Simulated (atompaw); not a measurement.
## Pseudopotential generation for Th (Z = 90): PAW (atompaw), PBE, scalar-relativistic.

```
Element                 : Th
Generator               : atompaw 4.2.0.5
Type                    : PAW
Functional              : PBE
Relativity              : scalar-relativistic
Frozen core             : [Xe] 4f14 5d10
Valence charge          : 12
Reference configuration : 5f0 6s2 6p6 6d2 7s1.75 7p0.25
Partial waves           : 6s (bound): rc 2.40 bohr; 7s (bound): rc 3.00 bohr; 6p (bound): rc 2.40 bohr; 7p (bound): rc 3.00 bohr; 6d (bound): rc 3.00 bohr; 6d channel at 0.15 Ry: rc 3.00 bohr; 5f (bound, empty): rc 1.85 bohr; 5f channel at 2.9 Ry: rc 1.85 bohr
Local potential         : troulliermartins scheme with l = 4 at 0 Ry, radius 2.55 bohr
Core correction         : smooth core density matched at 2.80 bohr
Augmentation charge     : sinc compensation charge, radius 2.30 bohr; PAW radius 3.00 bohr; waves and projectors: custom rrkj gramschmidtortho
```

- Cutoffs needed: 15 Ry and 25 Ry (the cutoffs (Ry, on a coarse ladder) from which the occupation-weighted sum of valence levels, in a spherical-Bessel basis at the reference potential, stays within 10 and 1 mRy of its value at 400 Ry) The cutoffs count occupied waves only; the empty 5f level needs 35 Ry at the loose tolerance.
- Ghost test: no extra level below or beside the all-electron valence levels (s, p, d, f tested) (spherical-Bessel basis up to 400 Ry, 20 bohr box)
- Lowest eigenvalue of the overlap operator: 0.02 (p channel)
- Overlap eigenvalues printed by atompaw (projector basis): 0.0325, 0.0543, 0.208, 0.307, 1.85, 3.98, 8.17, 42.1
- Share of each valence orbital outside the PAW sphere: 6s 1 %, 7s 78 %, 6p 5 %, 7p 95 %, 6d 46 %, 5f 6 %

Timing: the atompaw run behind this needed 12 s of wall time on one thread (processor not recorded).
